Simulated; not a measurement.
Input file:

```yaml
crystal:
  periodic: [false, false, false]
  atoms:
    - { symbol: B, position_ang: [0.0, 0.0, 0.0] }
    - { symbol: F, position_ang: [0.0, 0.0, 1.67] }
    - { symbol: F, position_ang: [1.1431, 0.0, -0.66] }
    - { symbol: Cl, position_ang: [-1.6108, 0.0, -0.93] }
    - { symbol: S, position_ang: [-0.2805, -2.0593, 0.6906] }
    - { symbol: H, position_ang: [-0.8397, -2.8254, -0.3392] }
    - { symbol: H, position_ang: [-0.1441, -1.0578, 1.6601] }
basis:
  gaussian: { orbitals: def2-SVP }
hamiltonian:
  xc: hf
relax:
  f_tol: 0.15
  max_steps: 25
  restrain:
    - { distance: [0, 4], at: 1.89, k: 30.0 }
    - { distance: [6, 1], at: 0.92, k: 30.0 }
    - { distance: [0, 1], at: 2.52, k: 30.0 }
    - { distance: [6, 4], at: 2.6, k: 30.0 }
```

Run as:

```bash
$ dft run input.yaml --threads 1 --pin off --max-ram 2048MiB --backend cpu --events-out ev --progress --plain --runs-dir out
```

Hardware: 1 thread of Arm Neoverse V1, with other jobs on the host.

Task: Roughly how long does this run take, and how much memory?

Result: 25 s, with a peak of 0.16 GiB, for 11 ionic steps.
